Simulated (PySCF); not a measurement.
## Ionisation energy of Sg⁸⁷⁺ by level of theory

Sg⁸⁷⁺ [Ar] 3d1 (2D) → Sg⁸⁸⁺ [Ar] (1S), as a difference of total energies. Computed with PySCF 2.14 in an even-tempered Gaussian basis (16 s from 34 bohr⁻², ratio 2.5; 10 p from 44 bohr⁻², ratio 2.5; 7 d from 44 bohr⁻², ratio 2.5; 4 f from 150 bohr⁻², ratio 2.7; 3 g from 230 bohr⁻², ratio 2.7), with the non-relativistic Hamiltonian (point nucleus). Correlated levels: outer shells: [Ne] frozen; virtual orbitals above 40 to 60 times the deepest correlated orbital energy dropped. The calculations carry no spin-orbit coupling.

```tsv
method	ionisation energy (eV)
UHF	12569.9
LDA	12569.4
PBE	12572.3
PBE0	12572.1
r2SCAN	12574.1
PW91	12573.7
TPSSh	12571.0
MP2 (outer shells)	12567.6
SCS-MP2 (outer shells)	12567.7
```

Problem. How much does correlation contribute at MP2 (outer shells)?

Solution. 12567.6 − (12569.9) = -2.3 eV, measured against UHF.

A first-order spin-orbit estimate (lowest level to lowest level, LS coupling) adds 207.3 eV.

All relativistic terms are absent from these numbers, so their closeness to the reference says little about the methods.

First order in ζ underestimates the shift of j = l − 1/2 levels at high Z.

For comparison: 12990 ± 250 eV (theoretical estimate listed by NIST; NIST Atomic Spectra Database, ionization energies).
